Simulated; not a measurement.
Problem. The tennessine ion Ts3+ is in [Rn] 5f14 6d10 7s2 7p(1/2: 2, 3/2: 0). Calculated with a radial shooting solver on a logarithmic mesh with Libxc functionals: Dirac Kohn-Sham, relativistic LDA (MacDonald-Vosko exchange, VWN5 correlation), spin-unpolarised, spherical densities, finite nucleus; Fermi nuclear charge, rms radius of each element as measured or else 0.836 A^(1/3) + 0.57 fm. Sub-shells are occupied by j as written (lower j first in brackets). One electron is removed from 7s1/2, 6d3/2, 6d5/2, 7p1/2 in turn, with full relaxation. Which removal costs least, and what does each cost?

Solution. 7p1/2 42.204 eV; 7s1/2 54.843 eV; 6d5/2 60.994 eV; 6d3/2 67.612 eV. The 7p1/2 electron leaves first.

Timing: 5 timed runs behind this needed 0.3 to 0.33 s of wall time each (median 0.31 s), on one thread (processor not recorded).
